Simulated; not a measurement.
The gradient vanishes at this geometry of SnH3(CH3) (point group C3v).

```xyz
8

Sn     0.4669     0.8088     0.3301
H      0.2707     0.9508     2.0174
H      2.1315     0.7095    -0.0233
H     -0.1729     2.2007    -0.4175
C     -0.5417    -0.9383    -0.3831
H     -0.4160    -1.0297    -1.4600
H     -0.1342    -1.8269     0.0944
H     -1.6043    -0.8751    -0.1581
```
Charge 0, spin multiplicity 1.

Problem. Is this stationary point a minimum or a saddle point for CAM-B3LYP/def2-TZVP with def2 ECPs, restricted? Give the evidence from the Hessian.

Solution. Minimum. Modes (cm⁻¹): 117, 417, 417, 539, 713, 741 (the lowest ones).
